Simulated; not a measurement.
# Molecular dynamics of CH$_{6}$GeO$_{2}$Si

Input file:

```yaml
crystal:
  periodic: [false, false, false]
  atoms:
    - { symbol: C, position_ang: [-1.211021, 0.672492, -0.049969] }
    - { symbol: O, position_ang: [-0.719824, 0.283018, 1.265601] }
    - { symbol: Si, position_ang: [0.752825, -0.987465, 1.22147] }
    - { symbol: Ge, position_ang: [1.113685, -0.322052, -1.073563] }
    - { symbol: O, position_ang: [-0.183482, 0.994428, -0.910732] }
    - { symbol: H, position_ang: [-1.862434, -0.156966, -0.432472] }
    - { symbol: H, position_ang: [-1.830947, 1.579556, 0.12176] }
    - { symbol: H, position_ang: [-0.834343, -0.995857, 1.593903] }
    - { symbol: H, position_ang: [1.822569, -0.25882, 2.017364] }
    - { symbol: H, position_ang: [2.371077, 0.449833, -1.552316] }
    - { symbol: H, position_ang: [0.647097, -1.315266, -2.180446] }
basis:
  gaussian: { orbitals: def2-SVP }
hamiltonian:
  xc: pbe
md:
  timestep: 0.5
  n_steps: 200
  ensemble: nve
  temperature: 300.0
  initial_velocities: maxwell_boltzmann
  seed: 6798
```

Run as:

```bash
$ dft run input.yaml --threads 2 --pin off --max-ram 3072MiB --backend cpu --events-out ev --progress --plain --runs-dir out
```

It starts at the highest image of a converged band. Of that band: Neighbouring images differ by up to 1.4 eV, so the band resolves the path poorly. A vibrational analysis at the climbing image gives one clearly imaginary mode, 1294i cm⁻¹: a first-order saddle point.

Output, in part (one step line in 3, the closing report, with atoms numbered from 0):

```
md step     0: t =     0.00 fs  T =   300.0 K  F+E_penalty+E_count = -69590.90556711 eV  E_kin = 0.349002 eV  conserved = -69590.55656512 eV  (30 SCF iters)
md step     3: t =     1.50 fs  T =   279.0 K  F+E_penalty+E_count = -69590.88095302 eV  E_kin = 0.324550 eV  conserved = -69590.55640346 eV  (32 SCF iters)
md step     6: t =     3.00 fs  T =   233.1 K  F+E_penalty+E_count = -69590.82738874 eV  E_kin = 0.271227 eV  conserved = -69590.55616124 eV  (33 SCF iters)
md step     9: t =     4.50 fs  T =   190.3 K  F+E_penalty+E_count = -69590.77737285 eV  E_kin = 0.221344 eV  conserved = -69590.55602880 eV  (32 SCF iters)
md step    12: t =     6.00 fs  T =   168.2 K  F+E_penalty+E_count = -69590.75164078 eV  E_kin = 0.195713 eV  conserved = -69590.55592733 eV  (32 SCF iters)
md step    15: t =     7.50 fs  T =   179.8 K  F+E_penalty+E_count = -69590.76498184 eV  E_kin = 0.209123 eV  conserved = -69590.55585842 eV  (32 SCF iters)
md step    18: t =     9.00 fs  T =   233.9 K  F+E_penalty+E_count = -69590.82794741 eV  E_kin = 0.272099 eV  conserved = -69590.55584864 eV  (32 SCF iters)
md step    21: t =    10.50 fs  T =   334.4 K  F+E_penalty+E_count = -69590.94489379 eV  E_kin = 0.389064 eV  conserved = -69590.55582960 eV  (32 SCF iters)
md step    24: t =    12.00 fs  T =   486.8 K  F+E_penalty+E_count = -69591.12210008 eV  E_kin = 0.566313 eV  conserved = -69590.55578671 eV  (33 SCF iters)
md step    27: t =    13.50 fs  T =   698.2 K  F+E_penalty+E_count = -69591.36819995 eV  E_kin = 0.812289 eV  conserved = -69590.55591109 eV  (31 SCF iters)
md step    30: t =    15.00 fs  T =   959.3 K  F+E_penalty+E_count = -69591.67228226 eV  E_kin = 1.115943 eV  conserved = -69590.55633901 eV  (30 SCF iters)
md step    33: t =    16.50 fs  T =  1232.1 K  F+E_penalty+E_count = -69591.99027036 eV  E_kin = 1.433356 eV  conserved = -69590.55691478 eV  (30 SCF iters)
md step    36: t =    18.00 fs  T =  1468.5 K  F+E_penalty+E_count = -69592.26574355 eV  E_kin = 1.708381 eV  conserved = -69590.55736215 eV  (30 SCF iters)
md step    39: t =    19.50 fs  T =  1636.0 K  F+E_penalty+E_count = -69592.46075691 eV  E_kin = 1.903187 eV  conserved = -69590.55756965 eV  (30 SCF iters)
md step    42: t =    21.00 fs  T =  1724.7 K  F+E_penalty+E_count = -69592.56397698 eV  E_kin = 2.006365 eV  conserved = -69590.55761174 eV  (29 SCF iters)
md step    45: t =    22.50 fs  T =  1738.6 K  F+E_penalty+E_count = -69592.58006795 eV  E_kin = 2.022540 eV  conserved = -69590.55752761 eV  (31 SCF iters)
md step    48: t =    24.00 fs  T =  1690.3 K  F+E_penalty+E_count = -69592.52380459 eV  E_kin = 1.966407 eV  conserved = -69590.55739748 eV  (29 SCF iters)
md step    51: t =    25.50 fs  T =  1593.8 K  F+E_penalty+E_count = -69592.41145456 eV  E_kin = 1.854125 eV  conserved = -69590.55732941 eV  (30 SCF iters)
md step    54: t =    27.00 fs  T =  1457.7 K  F+E_penalty+E_count = -69592.25298486 eV  E_kin = 1.695810 eV  conserved = -69590.55717448 eV  (30 SCF iters)
md step    57: t =    28.50 fs  T =  1300.4 K  F+E_penalty+E_count = -69592.06971887 eV  E_kin = 1.512807 eV  conserved = -69590.55691154 eV  (30 SCF iters)
md step    60: t =    30.00 fs  T =  1150.7 K  F+E_penalty+E_count = -69591.89540112 eV  E_kin = 1.338602 eV  conserved = -69590.55679880 eV  (30 SCF iters)
md step    63: t =    31.50 fs  T =  1021.6 K  F+E_penalty+E_count = -69591.74533195 eV  E_kin = 1.188440 eV  conserved = -69590.55689228 eV  (30 SCF iters)
md step    66: t =    33.00 fs  T =   905.5 K  F+E_penalty+E_count = -69591.61032480 eV  E_kin = 1.053416 eV  conserved = -69590.55690918 eV  (29 SCF iters)
md step    69: t =    34.50 fs  T =   805.2 K  F+E_penalty+E_count = -69591.49327714 eV  E_kin = 0.936708 eV  conserved = -69590.55656944 eV  (29 SCF iters)
md step    72: t =    36.00 fs  T =   760.1 K  F+E_penalty+E_count = -69591.44045556 eV  E_kin = 0.884297 eV  conserved = -69590.55615824 eV  (29 SCF iters)
md step    75: t =    37.50 fs  T =   811.9 K  F+E_penalty+E_count = -69591.50083497 eV  E_kin = 0.944516 eV  conserved = -69590.55631903 eV  (29 SCF iters)
md step    78: t =    39.00 fs  T =   942.7 K  F+E_penalty+E_count = -69591.65353574 eV  E_kin = 1.096689 eV  conserved = -69590.55684677 eV  (30 SCF iters)
md step    81: t =    40.50 fs  T =  1097.1 K  F+E_penalty+E_count = -69591.83343087 eV  E_kin = 1.276282 eV  conserved = -69590.55714920 eV  (30 SCF iters)
md step    84: t =    42.00 fs  T =  1239.9 K  F+E_penalty+E_count = -69591.99969833 eV  E_kin = 1.442385 eV  conserved = -69590.55731316 eV  (30 SCF iters)
md step    87: t =    43.50 fs  T =  1352.2 K  F+E_penalty+E_count = -69592.13059806 eV  E_kin = 1.573123 eV  conserved = -69590.55747526 eV  (30 SCF iters)
md step    90: t =    45.00 fs  T =  1419.1 K  F+E_penalty+E_count = -69592.20834888 eV  E_kin = 1.650927 eV  conserved = -69590.55742206 eV  (30 SCF iters)
md step    93: t =    46.50 fs  T =  1448.2 K  F+E_penalty+E_count = -69592.24186426 eV  E_kin = 1.684712 eV  conserved = -69590.55715239 eV  (31 SCF iters)
md step    96: t =    48.00 fs  T =  1467.6 K  F+E_penalty+E_count = -69592.26431072 eV  E_kin = 1.707269 eV  conserved = -69590.55704123 eV  (31 SCF iters)
md step    99: t =    49.50 fs  T =  1488.7 K  F+E_penalty+E_count = -69592.28900074 eV  E_kin = 1.731862 eV  conserved = -69590.55713857 eV  (31 SCF iters)
md step   102: t =    51.00 fs  T =  1498.5 K  F+E_penalty+E_count = -69592.30052096 eV  E_kin = 1.743278 eV  conserved = -69590.55724250 eV  (31 SCF iters)
md step   105: t =    52.50 fs  T =  1480.1 K  F+E_penalty+E_count = -69592.27911920 eV  E_kin = 1.721829 eV  conserved = -69590.55729018 eV  (32 SCF iters)
md step   108: t =    54.00 fs  T =  1421.0 K  F+E_penalty+E_count = -69592.21040069 eV  E_kin = 1.653137 eV  conserved = -69590.55726355 eV  (32 SCF iters)
md step   111: t =    55.50 fs  T =  1317.8 K  F+E_penalty+E_count = -69592.09001191 eV  E_kin = 1.533045 eV  conserved = -69590.55696663 eV  (32 SCF iters)
md step   114: t =    57.00 fs  T =  1195.6 K  F+E_penalty+E_count = -69591.94726076 eV  E_kin = 1.390853 eV  conserved = -69590.55640753 eV  (32 SCF iters)
md step   117: t =    58.50 fs  T =  1104.5 K  F+E_penalty+E_count = -69591.84113321 eV  E_kin = 1.284939 eV  conserved = -69590.55619381 eV  (32 SCF iters)
md step   120: t =    60.00 fs  T =  1063.2 K  F+E_penalty+E_count = -69591.79331459 eV  E_kin = 1.236872 eV  conserved = -69590.55644301 eV  (32 SCF iters)
md step   123: t =    61.50 fs  T =  1046.3 K  F+E_penalty+E_count = -69591.77379093 eV  E_kin = 1.217209 eV  conserved = -69590.55658146 eV  (32 SCF iters)
md step   126: t =    63.00 fs  T =  1037.5 K  F+E_penalty+E_count = -69591.76344851 eV  E_kin = 1.206937 eV  conserved = -69590.55651122 eV  (32 SCF iters)
md step   129: t =    64.50 fs  T =  1042.1 K  F+E_penalty+E_count = -69591.76888586 eV  E_kin = 1.212347 eV  conserved = -69590.55653854 eV  (30 SCF iters)
md step   132: t =    66.00 fs  T =  1057.5 K  F+E_penalty+E_count = -69591.78702162 eV  E_kin = 1.230274 eV  conserved = -69590.55674792 eV  (30 SCF iters)
md step   135: t =    67.50 fs  T =  1063.5 K  F+E_penalty+E_count = -69591.79408608 eV  E_kin = 1.237188 eV  conserved = -69590.55689817 eV  (31 SCF iters)
md step   138: t =    69.00 fs  T =  1045.8 K  F+E_penalty+E_count = -69591.77352836 eV  E_kin = 1.216650 eV  conserved = -69590.55687861 eV  (30 SCF iters)
md step   141: t =    70.50 fs  T =  1007.3 K  F+E_penalty+E_count = -69591.72868029 eV  E_kin = 1.171848 eV  conserved = -69590.55683196 eV  (30 SCF iters)
md step   144: t =    72.00 fs  T =   956.7 K  F+E_penalty+E_count = -69591.66953919 eV  E_kin = 1.112927 eV  conserved = -69590.55661264 eV  (30 SCF iters)
md step   147: t =    73.50 fs  T =   920.5 K  F+E_penalty+E_count = -69591.62703661 eV  E_kin = 1.070816 eV  conserved = -69590.55622037 eV  (30 SCF iters)
md step   150: t =    75.00 fs  T =   940.6 K  F+E_penalty+E_count = -69591.65037731 eV  E_kin = 1.094267 eV  conserved = -69590.55611055 eV  (29 SCF iters)
md step   153: t =    76.50 fs  T =  1030.6 K  F+E_penalty+E_count = -69591.75533970 eV  E_kin = 1.198929 eV  conserved = -69590.55641102 eV  (30 SCF iters)
md step   156: t =    78.00 fs  T =  1160.5 K  F+E_penalty+E_count = -69591.90679789 eV  E_kin = 1.349998 eV  conserved = -69590.55679986 eV  (29 SCF iters)
md step   159: t =    79.50 fs  T =  1291.3 K  F+E_penalty+E_count = -69592.05912185 eV  E_kin = 1.502254 eV  conserved = -69590.55686790 eV  (29 SCF iters)
md step   162: t =    81.00 fs  T =  1416.2 K  F+E_penalty+E_count = -69592.20428437 eV  E_kin = 1.647468 eV  conserved = -69590.55681592 eV  (29 SCF iters)
md step   165: t =    82.50 fs  T =  1535.7 K  F+E_penalty+E_count = -69592.34387692 eV  E_kin = 1.786563 eV  conserved = -69590.55731354 eV  (29 SCF iters)
md step   168: t =    84.00 fs  T =  1600.8 K  F+E_penalty+E_count = -69592.42007594 eV  E_kin = 1.862226 eV  conserved = -69590.55784971 eV  (29 SCF iters)
md step   171: t =    85.50 fs  T =  1560.1 K  F+E_penalty+E_count = -69592.37260414 eV  E_kin = 1.814929 eV  conserved = -69590.55767504 eV  (29 SCF iters)
md step   174: t =    87.00 fs  T =  1436.3 K  F+E_penalty+E_count = -69592.22786911 eV  E_kin = 1.670889 eV  conserved = -69590.55698045 eV  (30 SCF iters)
md step   177: t =    88.50 fs  T =  1309.0 K  F+E_penalty+E_count = -69592.07927821 eV  E_kin = 1.522865 eV  conserved = -69590.55641306 eV  (30 SCF iters)
md step   180: t =    90.00 fs  T =  1241.4 K  F+E_penalty+E_count = -69592.00069798 eV  E_kin = 1.444189 eV  conserved = -69590.55650863 eV  (29 SCF iters)
md step   183: t =    91.50 fs  T =  1223.7 K  F+E_penalty+E_count = -69591.98053486 eV  E_kin = 1.423578 eV  conserved = -69590.55695690 eV  (30 SCF iters)
md step   186: t =    93.00 fs  T =  1204.6 K  F+E_penalty+E_count = -69591.95850198 eV  E_kin = 1.401339 eV  conserved = -69590.55716299 eV  (31 SCF iters)
md step   189: t =    94.50 fs  T =  1154.5 K  F+E_penalty+E_count = -69591.90010895 eV  E_kin = 1.343066 eV  conserved = -69590.55704281 eV  (31 SCF iters)
md step   192: t =    96.00 fs  T =  1080.9 K  F+E_penalty+E_count = -69591.81414242 eV  E_kin = 1.257467 eV  conserved = -69590.55667515 eV  (31 SCF iters)
md step   195: t =    97.50 fs  T =  1017.9 K  F+E_penalty+E_count = -69591.74045339 eV  E_kin = 1.184115 eV  conserved = -69590.55633826 eV  (30 SCF iters)
md step   198: t =    99.00 fs  T =   993.5 K  F+E_penalty+E_count = -69591.71227018 eV  E_kin = 1.155781 eV  conserved = -69590.55648952 eV  (31 SCF iters)
md step   200: t =   100.00 fs  T =   991.6 K  F+E_penalty+E_count = -69591.71031556 eV  E_kin = 1.153562 eV  conserved = -69590.55675404 eV  (30 SCF iters)
Total energy: -69591.71035343 eV, -2557.4481845330 hartree
Atom 0 at    -1.122377     0.744538     0.036241 Å, force    -1.331439     1.498253    -0.696023 eV/Å
Atom 1 at    -0.719556     0.217898     1.316500 Å, force     2.114066    -0.637986    -1.639565 eV/Å
Atom 2 at     0.681440    -0.832653     1.216732 Å, force    -2.618217    -1.697876     1.227909 eV/Å
Atom 3 at     1.125234    -0.360107    -1.061757 Å, force     0.795048     2.880523    -0.647566 eV/Å
Atom 4 at    -0.247130     0.919976    -1.125767 Å, force    -0.246941    -1.621392     2.466519 eV/Å
Atom 5 at    -2.035840     0.155843    -0.293905 Å, force     0.438970     0.296230     0.153160 eV/Å
Atom 6 at    -1.382543     1.797244     0.289050 Å, force    -0.502214    -0.103963    -0.138209 eV/Å
Atom 7 at     0.219904    -2.309095     1.328073 Å, force     0.110544     0.379779    -0.394636 eV/Å
Atom 8 at     1.167203    -0.801412     2.638781 Å, force     0.949794     0.625447    -0.264139 eV/Å
Atom 9 at     2.323070     0.678104    -0.927127 Å, force     0.154658    -0.384288    -0.002450 eV/Å
Atom 10 at     1.127745    -0.432810    -2.607807 Å, force     0.135731    -1.234727    -0.065000 eV/Å
Dipole moment:     0.259088    -0.340631    -0.027735 e Å
```

The run went to its last step. The conserved energy stayed within 0.12 meV per atom of its start (net change -0.017 meV per atom), so the integration is sound. The system heated up, since it started high on the potential surface and ran downhill. A run of 0.1 ps of so small a system gives no equilibrium averages. The orbitals stay closed-shell, which can raise the energy where a bond breaks towards radicals; this wasn't checked here.

The step under study would form O2–H8 and break Si3–H8. These pairs go: O2–H8 1.33 → 2.70 Å, Si3–H8 1.63 → 1.55 Å. In the last frame they stand as before the step (other bonds may differ from the relaxed reactants and products). It ends as one piece, CH6GeO2Si. Pairs count as bonded within 1.25 times the sum of covalent radii (0.12 Å more for H–H).

Last frame:

```xyz
11
Properties=species:S:1:pos:R:3
C -1.122 0.745 0.036
O -0.720 0.218 1.317
Si 0.681 -0.833 1.217
Ge 1.125 -0.360 -1.062
O -0.247 0.920 -1.126
H -2.036 0.156 -0.294
H -1.383 1.797 0.289
H 0.220 -2.309 1.328
H 1.167 -0.801 2.639
H 2.323 0.678 -0.927
H 1.128 -0.433 -2.608
```

Time of the run: 2.9 min on 2 threads of AMD EPYC 9R45 96-Core Processor (Zen 5), with other jobs on the host, peak memory 0.19 GiB.
